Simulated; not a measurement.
The numbers below are computed, except where a source is named.
Polarisability of the mendelevium ion Md3+, [Rn] 5f12, at imaginary frequency. Code: a radial shooting solver on a logarithmic mesh with Libxc functionals. Model: scalar-relativistic Kohn-Sham, LDA (Slater exchange, Perdew-Wang correlation), spin-polarised, spherical densities, finite nucleus; open shells are filled with parallel spins first (spin-orbit coupling, left out, can overturn this in heavy ions); Fermi nuclear charge, rms radius 5.89 fm (estimated from 0.836 A^(1/3) + 0.57 fm). Response by self-consistent Sternheimer equations with the Hartree and adiabatic LDA kernel, the relativistic mass of each level held fixed and spin-orbit coupling left out.

w (hartree)  alpha1(iw) (bohr^3)
0.00266                    6.555
0.0143                     6.554
0.0360                     6.546
0.0697                     6.521
0.118                      6.460
0.186                      6.331
0.280                      6.093
0.413                      5.703
0.605                      5.128
0.892                      4.340
1.35                       3.345
2.12                       2.246
3.59                       1.242
6.94                      0.5033
17.5                      0.1156

Static values: alpha1 = 6.555 bohr^3 (0.9714 angstrom^3; uncoupled 14.44). C6 = 45.76, triple-dipole C9 = 203.8 atomic units. One-pole (London) frequency 4 C6 / (3 alpha1^2) = 1.420 hartree, against 1.303 for minus the highest occupied eigenvalue.

Time and hardware: the run behind this took 3.9 s of wall time on one thread (processor not recorded).
